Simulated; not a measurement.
Calculated with an electronic-structure code (gas phase, PBE0-D4/def2-TZVP geometries, no zero-point term in ΔE). CBS: MP2 limit from def2 TZ/QZ plus the TZ coupled-cluster correction, frozen cores. Functionals use def2-TZVPP. B3LYP here is the variant with VWN-RPA as its local correlation; programs differ in this. HSE06 is defined as in plane-wave codes. def2 core potentials past Kr. For Br, In, Mo outer-core shells are correlated without core-valence functions, which leaves a few kJ/mol of doubt a bond. Scalar relativity is left out up to krypton. One conformer a species, not always the lowest.

`C[O][Mo](=[S])(=[S])[Cl]` + `[Cl][In]([Cl])[Br]` → `[S]=[Mo](=[S])([Cl])[Cl]` + `C[O][In]([Cl])[Br]`  (redistribution)

```csv
level,ΔE (kJ/mol),difference from CCSD(T)/CBS
LDA (SPW92),74.5,7.2
PBE-D4,72.4,5.1
revPBE-D4,72.6,5.3
BLYP-D4,72.6,5.3
r2SCAN-D4,77.7,10.4
B97M-V,79.3,12.0
PBE0-D4,78.2,10.9
B3LYP-D4,77.6,10.3
r2SCANh-D4,79.2,11.9
r2SCAN0-D4,81.1,13.8
HSE06-D4,78.1,10.8
BHLYP-D4,83.5,16.2
CAM-B3LYP-D4,82.5,15.2
ωB97M-V,78.6,11.3
PBE-QIDH,70.4,3.1
PBE,72.2,4.9
revPBE,72.1,4.8
BLYP,72.8,5.5
PBE0,78.0,10.7
r2SCANh,78.8,11.5
r2SCAN0,80.7,13.4
HSE06,77.9,10.6
CAM-B3LYP,82.3,15.0
LC-ωPBE,83.9,16.6
RPA@PBE/def2-TZVPP,66.8,-0.5
HF/def2-SVP,107.2,39.9
MP2/def2-SVP,67.1,-0.2
CCSD/def2-SVP,86.7,19.4
CCSD(T)/def2-SVP,86.4,19.1
HF/def2-TZVPP,95.5,28.2
MP2/def2-TZVPP,51.0,-16.3
SCS-MP2/def2-TZVPP,56.0,-11.3
CCSD/def2-TZVPP,74.1,6.8
CCSD(T)/def2-TZVPP,71.1,3.8
HF/def2-QZVPP,93.9,26.6
MP2/def2-QZVPP,48.3,-19.0
SCS-MP2/def2-QZVPP,53.8,-13.5
HF/CBS(def2),93.7,26.4
MP2/CBS(def2),47.2,-20.1
CCSD/CBS(def2),70.2,2.9
CCSD(T)/CBS,67.3,0
```

What do rigid-rotor, harmonic-oscillator terms from PBE0-D4/def2-TZVP frequencies (298.15 K, 1 bar) make of the CCSD(T)/CBS value? (An estimate is asked.)

The program gave: ΔZPE = -1.0 kJ/mol, ΔH = +66.5 kJ/mol, ΔS = 4 J/(mol·K), ΔG = +65.2 kJ/mol. Modes under 50 cm⁻¹ make the entropy rough.

Largest T1 diagnostic among the species: 0.024, so the coupled-cluster value is less sure than usual.

At CCSD(T), def2-SVP lies +19.1 kJ/mol from the extrapolated value and def2-TZVPP +3.8 kJ/mol. In def2-TZVPP, CCSD(T) changes the Hartree–Fock value by −24.4 kJ/mol (the triples alone add −3.0 kJ/mol) and MP2 changes it by −44.5 kJ/mol. From PBE to PBE0 (25 % exact exchange), in def2-TZVPP and without D4, ΔE moves by +5.8 kJ/mol.

CCSD(T)/CBS has its own doubt, a few kJ/mol and more with outer-core shells, so smaller differences from it don't rank the levels.

Wall-clock times of runs on species here (4 to 9 atoms): revPBE-D4/def2-TZVPP single point (4 runs), 1.4 to 3.4 s each on 2 to 4 threads; HSE06-D4/def2-TZVPP single point, 3.3 s on 4 threads; LC-wPBE/def2-TZVPP single point (2 runs), 2 to 5.5 s each on 2 to 4 threads; r2SCAN0-D4/def2-TZVPP single point (4 runs), 3.5 to 11 s each on 2 to 4 threads; wB97M-V/def2-TZVPP single point (4 runs), 8 to 21 s each on 2 to 4 threads; PBE0-D4/def2-TZVP vibrational analysis (4 runs), 50 s to 2.2 min each on 2 to 4 threads, plus one NVIDIA H100 GPU for one of the runs. They ran on various AMD EPYC processors (where recorded). Some hosts and some GPUs were shared, so the times are rough. The program was a development build.
